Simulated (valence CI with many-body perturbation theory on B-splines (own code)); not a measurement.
# Mt78+: electric-dipole lines

Level of theory: valence CI with perturbative core correlation (CI+MBPT): three valence electrons over a frozen Dirac-Fock core [Ar] 3d10, radial functions for each j: 11 s, 11 p, 9 d, 7 f, 5 g, 2 h, 1 i, with the one-electron correlation potential Σ1 (screened to all orders), the two-electron term Σ2, the three-electron term Σ3, Breit, model QED; selected single and double excitations, second order for the rest (own B-spline code, finite nucleus).

The last digits are not significant, and no measured levels were compared; by estimate large intervals hold to a few tenths of a per cent, small ones and those within an open d or f shell to about a per cent.

Lines 101 to 150 of 281 in falling wavelength, among levels below 2504.3 eV, chosen from the strongest by gf and those to the six lowest levels. Wavelengths and rates use the calculated energies. Electric multipoles are in the length gauge, E1 and E2 with the static RPA response of the core. Weak lines are less certain than strong ones. Lines between different terms over intervals too small for the method are left out, as are lines whose strength nearly cancels. The highest levels of a list are the least certain.

Levels are named by their leading jj configuration (3d3/2^4 stands for four electrons in 3d with j = 3/2), which in mixed levels can hold well under half, so a name can repeat and another be missing. Letters in brackets count levels of one name in rising energy.

```csv
λ vac (nm),Upper,Lower,A (s⁻¹),S (a.u.)
2.804,(4s 4p1/2 4f5/2) J=3/2,(4s 4p1/2 4d3/2) J=1/2,1.00e+12,4.37e-02
2.798,(4s 4p1/2 4d5/2) J=7/2,(4s 4p1/2 4p3/2) J=5/2,1.66e+12,1.43e-01
2.795,(4s^2 4f5/2) J=5/2,(4s^2 4d3/2) J=3/2,1.16e+12,7.49e-02
2.790,(4s^2 4d5/2) J=5/2,(4s^2 4p3/2) J=3/2,2.03e+12,1.30e-01
2.783,(4p1/2 4p3/2 4d5/2) J=5/2 [b],(4p1/2 4p3/2^2) J=5/2,3.55e+11,2.27e-02
2.779,(4s 4p1/2 4d5/2) J=5/2 [a],(4s 4p1/2 4p3/2) J=3/2 [a],1.87e+12,1.19e-01
2.778,(4p1/2 4p3/2 4d5/2) J=7/2 [b],(4p1/2 4p3/2^2) J=5/2,2.84e+12,2.40e-01
2.775,(4s 4p3/2 4d5/2) J=5/2 [b],(4s 4p3/2^2) J=3/2,3.31e+12,2.09e-01
2.774,(4s 4p3/2 4d5/2) J=3/2 [b],(4s 4p3/2^2) J=1/2,1.66e+12,6.99e-02
2.771,(4s 4p3/2 4d5/2) J=7/2 [a],(4s 4p3/2^2) J=5/2,1.86e+12,1.56e-01
2.768,(4p1/2 4p3/2 4d5/2) J=5/2 [b],(4p1/2 4p3/2^2) J=3/2,3.04e+12,1.91e-01
2.754,(4s 4p3/2 4d5/2) J=3/2 [a],(4s 4p3/2^2) J=5/2,3.13e+11,1.29e-02
2.737,(4p1/2 4p3/2 4d5/2) J=3/2 [b],(4p1/2 4p3/2^2) J=5/2,1.89e+11,7.67e-03
2.737,(4s 4p1/2 4d5/2) J=5/2 [b],(4s 4p1/2 4p3/2) J=5/2,3.49e+11,2.12e-02
2.723,(4p1/2^2 4f5/2) J=5/2,(4p1/2^2 4d3/2) J=3/2,1.37e+12,8.16e-02
2.722,(4s 4p1/2 4d5/2) J=3/2,(4s 4p1/2 4p3/2) J=5/2,4.25e+10,1.69e-03
2.717,(4s 4p1/2 4f5/2) J=7/2,(4s 4p1/2 4d3/2) J=5/2,1.26e+12,9.97e-02
2.706,(4s 4p1/2 4f5/2) J=5/2 [a],(4s 4p1/2 4d3/2) J=3/2 [a],1.32e+12,7.77e-02
2.691,(4s 4p3/2 4d5/2) J=7/2 [b],(4s 4p3/2^2) J=5/2,1.51e+12,1.16e-01
2.672,(4s 4p1/2 4f5/2) J=5/2 [b],(4s 4p1/2 4d3/2) J=5/2,2.64e+11,1.49e-02
2.646,(4s 4p1/2 4d5/2) J=5/2 [b],(4s 4p1/2 4p3/2) J=3/2 [a],1.28e+10,7.04e-04
2.632,(4s 4p1/2 4d5/2) J=3/2,(4s 4p1/2 4p3/2) J=3/2 [a],1.58e+11,5.69e-03
2.344,(4s^2 4f5/2) J=5/2,(4s 4p1/2 4p3/2) J=3/2 [b],7.97e+10,3.04e-03
2.263,(4s^2 4f5/2) J=5/2,(4s 4p1/2 4p3/2) J=5/2,7.97e+07,2.73e-06
2.200,(4s^2 4f5/2) J=5/2,(4s 4p1/2 4p3/2) J=3/2 [a],2.90e+09,9.16e-05
2.076,(4s^2 4f7/2) J=7/2,(4s 4p1/2 4p3/2) J=5/2,1.14e+09,4.02e-05
2.004,(4s^2 4p3/2) J=3/2,(4s 4p1/2^2) J=1/2,3.96e+09,6.29e-05
1.802,(4p1/2^2 4d3/2) J=3/2,(4s^2 4p3/2) J=3/2,1.49e+08,1.72e-06
1.457,(4p1/2^2 4d5/2) J=5/2,(4s^2 4p3/2) J=3/2,9.32e+07,8.54e-07
1.354,(4s 4p1/2 4f5/2) J=5/2 [a],(4s^2 4p3/2) J=3/2,2.13e+09,1.56e-05
1.330,(4p1/2^2 4f5/2) J=5/2,(4s 4p1/2 4p3/2) J=3/2 [b],3.63e+10,2.53e-04
1.323,(4s 4p1/2 4f5/2) J=5/2 [b],(4s^2 4p3/2) J=3/2,3.03e+10,2.08e-04
1.322,(4s 4p1/2 4f5/2) J=3/2,(4s^2 4p3/2) J=3/2,9.46e+10,4.32e-04
1.303,(4p1/2^2 4f5/2) J=5/2,(4s 4p1/2 4p3/2) J=5/2,4.79e+10,3.14e-04
1.282,(4p1/2^2 4f5/2) J=5/2,(4s 4p1/2 4p3/2) J=3/2 [a],9.25e+07,5.77e-07
1.254,(4s 4p1/2 4f7/2) J=5/2,(4s^2 4p3/2) J=3/2,2.03e+10,1.18e-04
1.243,(4s 4p1/2 4p3/2) J=3/2 [a],(4s^2 4p1/2) J=1/2,2.87e+11,1.09e-03
1.241,(4p1/2 4p3/2 4d5/2) J=7/2 [a],(4s 4p1/2 4d5/2) J=5/2 [b],1.16e+12,8.72e-03
1.239,(4s 4p3/2 4d5/2) J=5/2 [a],(4s^2 4d5/2) J=5/2,4.03e+12,2.27e-02
1.235,(4p1/2^2 4f7/2) J=7/2,(4s 4p1/2 4p3/2) J=5/2,2.79e+08,2.07e-06
1.233,(4s 4p3/2^2) J=5/2,(4s^2 4p3/2) J=3/2,6.36e+12,3.53e-02
1.230,(4p1/2 4p3/2 4d5/2) J=3/2 [a],(4s 4p1/2 4d5/2) J=3/2,9.67e+12,3.55e-02
1.229,(4s 4p3/2 4d5/2) J=7/2 [a],(4s^2 4d5/2) J=5/2,2.12e+12,1.56e-02
1.228,(4p1/2 4p3/2 4d5/2) J=7/2 [a],(4s 4p1/2 4d5/2) J=7/2,1.08e+12,7.94e-03
1.227,(4p1/2 4p3/2^2) J=3/2,(4s 4p1/2 4p3/2) J=1/2,1.32e+13,4.80e-02
1.225,(4s 4p3/2 4d5/2) J=3/2 [a],(4s^2 4d5/2) J=5/2,2.58e+12,9.36e-03
1.224,(4p1/2 4p3/2 4d5/2) J=5/2 [a],(4s 4p1/2 4d5/2) J=5/2 [b],9.55e+12,5.19e-02
1.223,(4p1/2 4p3/2^2) J=3/2,(4s 4p1/2 4p3/2) J=3/2 [b],2.04e+12,7.36e-03
1.222,(4p1/2 4p3/2 4d5/2) J=9/2,(4s 4p1/2 4d5/2) J=7/2,1.12e+13,1.01e-01
1.220,(4p1/2 4p3/2^2) J=5/2,(4s 4p1/2 4p3/2) J=3/2 [b],1.27e+13,6.84e-02
```

The run behind this took 2 min (wall time) on one thread of Arm Neoverse V1. The host was shared with other jobs.
